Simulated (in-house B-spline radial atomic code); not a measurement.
Removal energies of one electron outside the [Ar] 3d10 4s2 (4p1/2)2 core along the 33-electron series, with the parts due to correlation (partial-wave tail included) and to Breit and QED terms, both contained in the total; recoil is left out. Computed with an all-electron radial atomic-structure program (B-spline basis): frozen-core Dirac-Hartree-Fock with a screened correlation potential.

Closed in jj coupling only.

For ions that NIST doesn't list, the configuration is carried over from the isoelectronic series.

```tsv
ion	Z	removal energy of 4p3/2 (eV)	correlation part of 4p3/2 (eV)	Breit and QED part of 4p3/2 (eV)	removal energy of 4d5/2 (eV)	correlation part of 4d5/2 (eV)	Breit and QED part of 4d5/2 (eV)
No69+	102	5112.78	2.6279	-6.3885	4735.26	4.9214	-3.0429
Lr70+	103	5251.89	2.623	-6.6375	4864.9	4.8715	-3.1742
Rf71+	104	5392.98	2.6179	-6.893	4996.29	4.8224	-3.309
Db72+	105	?	?	?	?	?	?
Sg73+	106	5681.11	2.6065	-7.4243	5264.37	4.7264	-3.5902
Bh74+	107	5828.18	2.6008	-7.7002	5401.05	4.6796	-3.7368
Hs75+	108	5977.24	2.5943	-7.9835	5539.5	4.6331	-3.887
Mt76+	109	6128.33	2.5875	-8.2745	5679.73	4.5874	-4.0415
Ds77+	110	?	?	?	?	?	?
Rg78+	111	6436.56	2.574	-8.8789	5965.48	4.4969	-4.3629
Cn79+	112	6593.72	2.5666	-9.1931	6111.02	4.4521	-4.5299
Fl81+	114	6914.16	2.5513	-9.8467	6407.39	4.3633	-4.8768
Mc82+	115	7077.45	2.5435	-10.186	6558.24	4.3191	-5.0569
Lv83+	116	?	?	?	?	?	?
Ts84+	117	7410.21	2.5279	-10.894	6865.25	4.2313	-5.4309
Og85+	118	7579.69	2.52	-11.262	7021.42	4.1875	-5.625
```

Fill in the row of Db72+.

removal energy of 4p3/2 (eV): 5536.05; correlation part of 4p3/2 (eV): 2.6124; Breit and QED part of 4p3/2 (eV): -7.1553; removal energy of 4d5/2 (eV): 5129.44; correlation part of 4d5/2 (eV): 4.774; Breit and QED part of 4d5/2 (eV): -3.4478.

Fill in the row of Ds77+.

removal energy of 4p3/2 (eV): 6281.44; correlation part of 4p3/2 (eV): 2.5812; Breit and QED part of 4p3/2 (eV): -8.5729; removal energy of 4d5/2 (eV): 5821.72; correlation part of 4d5/2 (eV): 4.5421; Breit and QED part of 4d5/2 (eV): -4.2003.

Fill in the row of Lv83+.

removal energy of 4p3/2 (eV): 7242.8; correlation part of 4p3/2 (eV): 2.5359; Breit and QED part of 4p3/2 (eV): -10.535; removal energy of 4d5/2 (eV): 6710.86; correlation part of 4d5/2 (eV): 4.2752; Breit and QED part of 4d5/2 (eV): -5.2416.

Cost: 16 timed runs behind this took 39 s to 2.2 min of wall time each (median 84 s), on one thread (processor not recorded).
